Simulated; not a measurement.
System: tert-butylsilane, C₄H₁₂Si (charge 0, singlet). 
Structure (B3LYP-D3(BJ)/def2-TZVP minimum search):
```xyz
17

C      0.6025    -1.5649    -0.2662
C     -0.2157    -0.3044     0.0503
C     -1.4291    -0.2278    -0.8881
C     -0.6939    -0.3524     1.5090
Si     0.8713     1.2293    -0.2033
H      0.9559    -1.5688    -1.2997
H      1.4732    -1.6565     0.3870
H     -0.0124    -2.4598    -0.1241
H     -1.1275    -0.1976    -1.9375
H     -2.0670    -1.1076    -0.7530
H     -2.0397     0.6556    -0.6883
H     -1.3235    -1.2337     1.6711
H      0.1438    -0.4131     2.2074
H     -1.2858     0.5277     1.7698
H      2.0529     1.1790     0.6940
H      1.3469     1.2987    -1.6079
H      0.1020     2.4630     0.0968
```

Basis-set convergence of Hartree-Fock and CCSD correlation energies (hartree) with the program. Correlated levels leave the core frozen unless marked. No spin-orbit coupling. No relativistic terms.

```csv
basis,functions,E(HF),"E(corr, CCSD)"
aug-cc-pV(D+d)Z,232,-447.40776,-0.80368
aug-cc-pV(T+d)Z,515,[?],[?]
```

Q: What belongs in the gaps?

A: 
- aug-cc-pV(T+d)Z, E(HF): -447.45973
- aug-cc-pV(T+d)Z, E(corr, CCSD): -0.92840
